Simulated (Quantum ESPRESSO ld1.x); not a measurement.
Species: the erbium ion Er65+. Configuration: [He] 2s1. All-electron calculation, scalar-relativistic Kohn-Sham, revPBE, spin-unpolarised, spherical densities, point nucleus; without spin polarisation the odd electron is poorly described. Program: ld1.x of Quantum ESPRESSO 7.5.

Normalised radial functions P(r) = r R(r), r in bohr:

r              1s       2s
0.000738   1.1883   0.4477
0.0008943  1.3889   0.5227
0.001075   1.6095   0.6050
0.001302   1.8722   0.7024
0.001566   2.1575   0.8077
0.001897   2.4920   0.9302
0.00228    2.8484   1.0594
0.002763   3.2564   1.2052
0.003321   3.6782   1.3529
0.004024   4.1428   1.5105
0.004876   4.6193   1.6642
0.005861   5.0691   1.7975
0.007101   5.5053   1.9070
0.008536   5.8605   1.9649
0.01034    6.1260   1.9520
0.01243    6.2392   1.8426
0.01506    6.1690   1.5975
0.01811    5.8919   1.2121
0.02194    5.3731   0.6370
0.02658    4.6397  -0.1097
0.03195    3.7895  -0.9511
0.03872    2.8382  -1.8824
0.04654    1.9664  -2.7132
0.05639    1.1974  -3.3697
0.06778    0.6531  -3.6664
0.08213    0.2942  -3.5471
0.09872    0.1133  -3.0441
0.1196     0.0329  -2.2557
0.1449     0.0071  -1.4183
0.1742     0.0012  -0.7589
0.2111     0.0001  -0.3158
0.2537     0.0000  -0.1055

1s: eigenvalue -65200 eV, 0 radial nodes, <r> = 0.0203 bohr, 90 % of the charge inside 0.0367 bohr. 2s: eigenvalue -16164.8 eV, 1 radial node at r = 0.0259 bohr, <r> = 0.0822 bohr, 90 % of the charge inside 0.127 bohr.

The calculation behind this took 1.3 s (wall time) on one thread (processor not recorded).
